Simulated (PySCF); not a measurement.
What settings do to a single point of [ReO(CN)4]+

The sound run of [ReO(CN)4]+ (singlet) uses PySCF 2.14.0, RKS BP86, Re def2-SVP with ECP60, O def2-SVP, C def2-SVP, N def2-SVP; non-relativistic Hamiltonian with scalar-relativistic core potentials where named; density fitting; no spin-orbit coupling, grid (50, 194), threshold 1e-8 Eh and 55 cycles, at the relaxed geometry:

```xyz
10

Re    0.0000    0.0000    0.2885
O     0.0000    0.0000    1.9657
C     1.9174    0.0000   -0.3849
N     3.0738    0.0000   -0.6736
C     0.0000    1.9174   -0.3849
N     0.0000    3.0738   -0.6736
C    -1.9174    0.0000   -0.3849
N    -3.0738    0.0000   -0.6736
C     0.0000   -1.9174   -0.3849
N     0.0000   -3.0738   -0.6736
```

There Re1 has a Mulliken charge of 1.13 e and the dipole about the centre of mass is 0.19 D. Each run below changes one thing and starts from free metal ions and neutral atoms unless it says otherwise; with 55 cycles, smearing, a level shift and second-order steps follow where DIIS fails, and their cycles count. Energy shifts count from the sound run.

| change | outcome | cycles | energy shift (eV) | largest force component (eV/Å) | charge on Re1 (e) | dipole about the centre of mass (D) |
| --- | --- | --- | --- | --- | --- | --- |
| grid (40, 110) | converged | 16 | 0.0081 | 0.07 | 1.13 | 0.19 |
| threshold 0.0001 | converged | 12 | 0.0093 | 0.28 | 1.12 | 0.49 |

Q: One further run converged with energy shift (eV) 5.77, largest force component (eV/Å) 8.78, charge on Re1 (e) 1.12, dipole about the centre of mass (D) 0.80. Which change was it?
A. start from the bare core Hamiltonian, limit 73 cycles
B. C3 put 1.1 Å from Re1, limit 64 cycles
C. all coordinates × 1.12

A: C.

Q: And the other changes listed?

A: 
```csv
change,outcome,cycles,energy shift (eV),largest force component (eV/Å),charge on Re1 (e),dipole about the centre of mass (D)
"start from the bare core Hamiltonian, limit 73 cycles",not converged,73,–,–,–,–
"C3 put 1.1 Å from Re1, limit 64 cycles",not converged,64,–,–,–,–
```

Forces carry noise of the integration grid, about 0.01 to 0.03 eV/Å.

The gap of the closed shell is small, and it wasn't tested for a lower spin-broken solution at this geometry. No other spin state of this charge was computed.

Time and hardware: 7 timed runs behind this (inputs of 10 atoms; 2 unconverged or failed) lasted 6.6 to 70 s of wall time each (median 21 s), on 4 threads of Arm Neoverse V1. The hosts were shared, so the times are rough.
